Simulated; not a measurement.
The numbers below are computed, except where a source is named.
All-electron atom: Pa LXXXII in [Ne]. Level of theory: Dirac Kohn-Sham, BLYP, spin-unpolarised, spherical densities, finite nucleus; Fermi nuclear charge, rms radius 5.6995 fm (a radial shooting solver on a logarithmic mesh with Libxc functionals).

Normalised radial functions P(r) = r R(r) (large component), r in bohr:

```
   r/bohr * 2s1/2 (the largest magnitude, 4.27, reaches the edge; | marks zero)
 0.001287                             |       *
 0.001598                             |         *
 0.001983                             |          *
 0.002442                             |           *
  0.00303                             |            *
 0.003731                             |             *
  0.00463                             |              *
 0.005747                             |              *
 0.007075                             |             *
 0.008781                             |            *
  0.01081                             |         *
  0.01342                             |     *
  0.01665                             |*
   0.0205                       *     |
  0.02545                *            |
  0.03133         *                   |
  0.03889    *                        |
  0.04826  *                          |
  0.05942    *                        |
  0.07375        *                    |
   0.0908               *             |
   0.1127                     *       |
   0.1399                          *  |
   0.1722                            *|
   0.2137                             *
   0.2631                             *
   0.3266                             *
   0.4053                             *
```

2s1/2: eigenvalue -28858 eV, 1 radial node at r = 0.0170 bohr, <r> = 0.0567 bohr, 90 % of the charge inside 0.0894 bohr.

The calculation behind this took 0.03 s (wall time) on one thread (processor not recorded).
